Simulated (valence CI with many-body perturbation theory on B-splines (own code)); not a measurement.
**Level structure of Fm76+**

Calculated by relativistic CI+MBPT: six valence electrons over a frozen Dirac-Fock core [Ar], a basis of 7 s, 7 p, 8 d, 6 f, 4 g, 1 h functions for each j, with the one-electron correlation potential Σ1 (screened to all orders), the two-electron term Σ2, the three-electron term Σ3, Breit, model QED; selected single and double excitations, second order for the rest, scaled by the run's own slope (own B-spline code, finite nucleus).

The last digits are not significant, and no measured levels were compared; by estimate large intervals hold to a few tenths of a per cent, small ones and those within an open d or f shell to about a per cent. Among the levels kept, up to 410 cm⁻¹ of a level comes from second order outside the variational space, and about a tenth of that is noise between levels of different J, which matters for small intervals. Only levels of the ground parity were solved; by the run's estimate the other parity begins above the list, which can be wrong where configurations are misplaced.

Levels 1 to 15 of 15, with energies above the lowest level, (3d3/2^4 3d5/2^2) J=4. "Leading %" is the weight of the configuration and term that name the level; weights of strongly mixed levels are sums over their largest components and can fall short, so below about 35 % the name and the second component can differ from the true leading terms, or belong to a minority configuration. In the jj column 3d3/2^4 stands for four electrons in 3d with j = 3/2. Lifetimes count E1, E2, E3, M1 and M2 decay at the calculated energies, and are blank where another channel may lead or the interval is too uncertain; long ones can be off by a factor of two.

```tsv
No.	Configuration	Term	J	E (cm⁻¹)	Leading %	Second component	Lifetime	Leading jj
1	3d6	3F	4	0	43	23 % 3d6 5D		3d3/2^4 3d5/2^2 (100 %)
2	3d6	3P	2	106160	35	23 % 3d6 3D	12.2 s	3d3/2^4 3d5/2^2 (100 %)
3	3d6	3P	0	358190	60	32 % 3d6 1S	41.5 ms	3d3/2^4 3d5/2^2 (99 %)
4	3d6	5D	4	2269700	47	23 % 3d6 3H	4.12 ns	3d3/2^3 3d5/2^3 (100 %)
5	3d6	5D	3	2275100	52	31 % 3d6 3F	3.51 ns	3d3/2^3 3d5/2^3 (100 %)
6	3d6	5D	1	2340200	39	32 % 3d6 3P	3.02 ns	3d3/2^3 3d5/2^3 (100 %)
7	3d6	3H	6	2340300	62	38 % 3d6 1I	71.3 μs	3d3/2^3 3d5/2^3 (100 %)
8	3d6	3G	5	2351100	63	37 % 3d6 3H	19.5 ns	3d3/2^3 3d5/2^3 (100 %)
9	3d6	3F	2	2454600	46	28 % 3d6 3P	6.75 ns	3d3/2^3 3d5/2^3 (100 %)
10	3d6	3D	3	2469700	35	23 % 3d6 3G	12.8 ns	3d3/2^3 3d5/2^3 (100 %)
11	3d6	3P	0	2568500	52	43 % 3d6 1S		3d3/2^3 3d5/2^3 (99 %)
12	3d6	1G	4	2640500	51	25 % 3d6 3F	492 ns	3d3/2^3 3d5/2^3 (100 %)
13	3d6	3F	3	2665600	59	35 % 3d6 1F	18.2 ns	3d3/2^3 3d5/2^3 (100 %)
14	3d6	3P	1	2667300	76	19 % 3d6 3D	8.37 ns	3d3/2^3 3d5/2^3 (100 %)
15	3d6	1D	2	2673400	32	25 % 3d6 3P	59.8 ns	3d3/2^3 3d5/2^3 (99 %)
```

The ionisation energy to 3d5 2D_5/2 of the next ion comes out as 9967.9 eV (NIST: 9970 ± 110 eV (theoretical)). All 15 levels together are meant to be complete up to 2780600 cm⁻¹.

Run time: the calculation behind this took 2.2 min of wall time on one thread of Intel Xeon at 2.3 GHz. The host was shared, so the time is rough.
